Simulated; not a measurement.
Reactions of BFH$_{4}$OSSi (`O[SiH2]SBF`).

Computed with an electronic-structure code on PBE0-D4/def2-TZVP structures; ΔE is electronic, products minus reactants. CBS: MP2 limit from def2 TZ/QZ plus the TZ coupled-cluster correction, frozen cores. This one scheme is used for every species, atoms too. DFT in def2-TZVPP. Open shells (•) are unrestricted, without spin–orbit coupling. Spin–orbit coupling would lower the free atoms: a little for B, F, O, S, Si. Elements past krypton have def2 core potentials. Bonds to Ge, In are less sure, by a few kJ/mol each and by 10 to 20 or more in all where they break to atoms, as the def2 sets lack core-valence functions. Scalar relativity is left out up to krypton. Each species was taken in one conformer, which may not be the lowest.

| reaction | PBE-D4 (kJ/mol) | HF/CBS(def2) (kJ/mol) | CCSD(T)/CBS(def2) (kJ/mol) |
| --- | --- | --- | --- |
| `O[SiH2]SBF` + CH₃NH₂ → `NBF` + `CS[SiH2]O` | -86 | -91 | -88 |
| `O[SiH2]SBF` → `O[SiH]` + `FBS` | 244 | 239 | 250 |
| `O[SiH2]SBF` → `F[SiH2]OBS` | -63 | -98 | -79 |
| `O[SiH2]SBF` → B• + F• + 4 H• + O• + S• + Si• | 3379 | 2480 | 3339 |
| `O[SiH2]SBF` + `BO` → `BOBF` + `O[SiH2]S` | -32 | -74 | -47 |
| `O[SiH2]SBF` → `OB(F)S[SiH3]` | -37 | -33 | -31 |
| `O[SiH2]SBF` + `[OH][InH2]` → `FB[O][InH2]` + `O[SiH2]S` | -86 | -115 | -100 |
| `O[SiH2]SBF` → `FB(S)O[SiH3]` | -55 | -83 | -62 |
| `O[SiH2]SBF` + `[SiH3]N[SiH3]` → `FBN([SiH3])[SiH3]` + `O[SiH2]S` | -43 | -53 | -50 |
| `O[SiH2]SBF` + `Cl[Si](Cl)(Cl)[GeH3]` → `FB[Si](Cl)(Cl)Cl` + `O[SiH2][S][GeH3]` | 77 | 58 | 72 |

Largest T1 diagnostic: 0.017, for `[OH][InH2]`.

Wall times of runs on species here (4 to 12 atoms): PBE-D4/def2-TZVPP single point (19 runs), 0.4 to 4.6 s each; PBE0-D4/def2-TZVP vibrational analysis (15 runs), 6 s to 3.2 min each. They ran on 2 to 4 threads of various AMD EPYC, Arm Neoverse and Intel Xeon processors (where recorded). Some hosts were shared, and the program was a development build.
